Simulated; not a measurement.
Reactions of C3H8BClFN (`CC(C)NB(F)Cl`).

Computed with an electronic-structure code on PBE0-D4/def2-TZVP structures; ΔE is electronic, products minus reactants. CCSD(T)/CBS adds triple-zeta CCSD(T) − MP2 to the extrapolated MP2 energy (def2 sets, frozen cores). This one scheme is used for every species. Functionals use def2-TZVPP. def2 core potentials past Kr. For In, Se outer-core shells are correlated without core-valence functions, which leaves a few kJ/mol of doubt a bond. Scalar relativity is left out up to krypton. One conformer a species, not always the lowest.

| reaction | CCSD(T)/CBS(def2) (eV) |
| --- | --- |
| `CC(C)NB(F)Cl` + `C[SeH]` → `C[Se]B(F)Cl` + `CC(C)N` | 0.63 |
| `CC(C)NB(F)Cl` + `C[SiH3]` → `FB(Cl)C[SiH3]` + `CC(C)N` | 1.09 |
| `CC(C)NB(F)Cl` + `N=C=O` → `O=C=NB(F)Cl` + `CC(C)N` | ? |
| `CC(C)NB(F)Cl` + `O[SiH3]` → `FB(Cl)O[SiH3]` + `CC(C)N` | -0.04 |
| `CC(C)NB(F)Cl` + `[NH2][In]([Cl])[Cl]` → `CC(C)[NH][In]([Cl])[Cl]` + `NB(F)Cl` | ? |
| `CC(C)NB(F)Cl` + `[NH2][AlH2]` → `CC(C)[NH][AlH2]` + `NB(F)Cl` | 0.11 |

Question: Fill in the missing values. (Estimate.)

Answer: the program gave: `CC(C)NB(F)Cl` + `N=C=O` → `O=C=NB(F)Cl` + `CC(C)N`: +0.32 eV; `CC(C)NB(F)Cl` + `[NH2][In]([Cl])[Cl]` → `CC(C)[NH][In]([Cl])[Cl]` + `NB(F)Cl`: +0.03 eV.

Largest T1 diagnostic: 0.018, for `N=C=O`.

Wall-clock times of runs on species here: PBE0-D4/def2-TZVP vibrational analysis (13 runs), 16 s to 4.3 min each. They ran on 2 to 4 threads of various AMD EPYC, Arm Neoverse and Intel Xeon processors (where recorded), plus one NVIDIA H100 GPU for one of the runs. Some shared hosts and GPUs; development build.
